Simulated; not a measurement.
**Question.** Name a neutral molecule of Al, C, N, Si and H with LUMO energy (B3LYP/def2-TZVPP) between -1.85 and -1.55 eV and LUMO energy (ωB97M-V/def2-TZVPP) between 0.00 and 0.30 eV (PBE0-D4/def2-TZVP geometry).

**Answer.** `N[SiH2]N[CH2][AlH2]` (-1.62 eV, 0.17 eV); `N[CH]([AlH2])[SiH3]` (-1.67 eV, 0.12 eV); `[AlH2][NH]C#C[SiH3]` (-1.66 eV, 0.15 eV); `[CH3][Al]1[N]=C[SiH2]1` (-1.65 eV, 0.25 eV); `C=[N][Al]([SiH3])[SiH3]` (-1.62 eV, 0.19 eV). Other molecules can fit too; these were computed, each in one conformer that needn't be the lowest.

B3LYP here is the variant with VWN-RPA as its local correlation; programs differ in this.

Wall-clock times of runs on species here: PBE0-D4/def2-TZVP vibrational analysis (2 runs), 2.5 to 4.7 min each. They ran on 4 threads of Arm Neoverse V1 (where recorded). Some shared hosts; development build.
